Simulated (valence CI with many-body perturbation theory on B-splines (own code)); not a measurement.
**Energy levels of Rn21+**

Calculated by configuration interaction combined with many-body perturbation theory (CI+MBPT): five valence electrons over a frozen Dirac-Fock core [Kr] 4d10 4f14, a basis of 9 s, 9 p, 8 d, 6 f, 3 g, 1 h functions for each j, with the one-electron correlation potential Σ1, the two-electron term Σ2, the three-electron term Σ3, Breit, model QED; selected CI, second order for the rest (own B-spline code, finite nucleus).

No measured spectrum was set against this ion. As an estimate, levels hold to about 250 cm⁻¹ or 0.2 % of their energy and the worst to 1 %, as in measured heavy ions of charge 2 to 7; those with d or f electrons hold less well. The list stops below the first excitations out of the core.

Levels 1 to 6 of 6, with energies above the lowest level, (5s^2 5p1/2^2 5p3/2) J=3/2. "Leading %" is the weight of the configuration and term that name the level; weights of strongly mixed levels are sums over their largest components and can fall short. In the jj column 3d3/2^4 stands for four electrons in 3d with j = 3/2. Lifetimes count E1, E2, E3, M1 and M2 decay at the calculated energies, and are blank where another channel may lead or the interval is too uncertain; long ones can be off by a factor of two.

```csv
No.,Configuration,Term,J,E (eV),Leading %,Lifetime,g,Leading jj
1,5s²5p³,²P°,3/2,0.000,46,,1.375,5s^2 5p1/2^2 5p3/2 (99 %)
2,5s²5p³,⁴S°,3/2,38.430,54,1.73 μs,1.454,5s^2 5p1/2 5p3/2^2 (99 %)
3,5s²5p³,²D°,5/2,41.291,99,6.82 μs,1.199,5s^2 5p1/2 5p3/2^2 (99 %)
4,5s²5p³,²P°,1/2,44.914,99,2.33 μs,0.663,5s^2 5p1/2 5p3/2^2 (99 %)
5,5s²5p³,²P°,3/2,83.909,53,816 ns,1.302,5s^2 5p3/2^3 (98 %)
6,5s²5p²5d,²D,3/2,84.056,36,201 ps,0.804,5s^2 5p1/2^2 5d3/2 (95 %)
```

The ionisation energy to 5s²5p² ³P0 of the next ion comes out as 559.99 eV (NIST: 580 ± 30 eV (theoretical)). All 6 levels together are meant to be complete up to 89.711 eV.

Run time: the run behind this took 2.1 min (wall time) on one thread of Arm Neoverse V1. The host was shared with other jobs.
